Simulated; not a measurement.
Results of a calculation; reference values are marked as such.
Task: Neutral roentgenium, [Rn] 5f14 6d10 7s1. Code: a radial shooting solver on a logarithmic mesh with Libxc functionals. Model: non-relativistic Kohn-Sham, PBE, spin-polarised, spherical densities, point nucleus. Every spin shell is full or empty, so the densities are truly spherical. Functionals are evaluated on that one density, not self-consistently. Rank these orbital-free kinetic functionals by their error against the exact value of the orbitals, and give that value: Thomas-Fermi, von Weizsacker, TF + vW, TF + vW/9, TF + vW/5, APBEK, Perdew 92, Thakkar, Pearson, LKT, PG1, DePristo-Kress, Ernzerhof.

Result: Exact: 40074.9 hartree. From best to worst, with 100 (|E| - |E exact|)/|E exact| (equal figures are ties): APBEK +0.05, DePristo-Kress -0.20, Ernzerhof -0.45, Perdew 92 -0.61, TF + vW/9 -0.62, Pearson -0.74, Thakkar -0.86, TF + vW/5 +2.20, Thomas-Fermi -4.14, PG1 +10.94, LKT +14.08, TF + vW +27.55, von Weizsacker -68.31.

Run time: the run behind this took 0.55 s on one thread (processor not recorded).
